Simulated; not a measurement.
All-electron atom: the thorium ion Th44+ in [Kr] 4d10.

All-electron calculation, scalar-relativistic Kohn-Sham, LB94 model potential, spin-polarised, spherical densities, finite nucleus; Fermi nuclear charge, rms radius 5.7848 fm. Program: a radial shooting solver on a logarithmic mesh with Libxc functionals.

Energy parts (eV):
| part | energy |
|---|---|
| kinetic | 805409.32 |
| electron-nucleus | -1637921.19 |
| Hartree | 156592.82 |
(The LB94 potential has no energy functional, so no total or exchange-correlation energy is given.)

Orbitals (lengths in bohr, moments of r in powers of bohr; <r^-3> diverges for s and p1/2; r(max) is where P^2 peaks):
orbital  occ.  eigenvalue (eV)       <r^4>  <1/r>  <r^-3>    r(max)
1s          2        -112228.9   2.189e-07  118.0       -  0.008445
2s          2        -22449.65  0.00003028  27.81       -   0.04991
2p          6        -19127.45  0.00002696  23.52   43530   0.04239
3s          2        -7104.982    0.001036  10.33       -    0.1409
3p          6        -6173.205    0.001199  9.131   10630    0.1429
3d         10        -5344.003   0.0009097  8.486    1203    0.1167
4s          2        -3061.152     0.01696  4.806       -    0.3044
4p          6        -2731.542     0.02131  4.329    3284    0.3204
4d         10        -2407.658     0.02282  4.019   362.0    0.3168

The highest occupied level is 4d at -2407.7 eV. Summed over all electrons, <r^2> = 2.684 bohr^2, which gives a Langevin (diamagnetic) susceptibility term of -2.13 x 10^-6 cm^3/mol. The density falls to 0.001 e/bohr^3 at r = 0.94 bohr. For comparison, the ionisation energy in NIST's Atomic Spectra Database is 2390 eV (theoretical). In exact Kohn-Sham theory the highest level is minus the ionisation energy, but local and semilocal functionals leave it too shallow, through self-interaction and a potential that decays too fast; potentials with the right tail come closer. The electron density at the nucleus is 5.73e+06 e/bohr^3 (large components only).

Beside tabulated values, note that scalar-relativistic runs lack spin-orbit coupling.

The calculation behind this needed 0.19 s on one thread (processor not recorded).
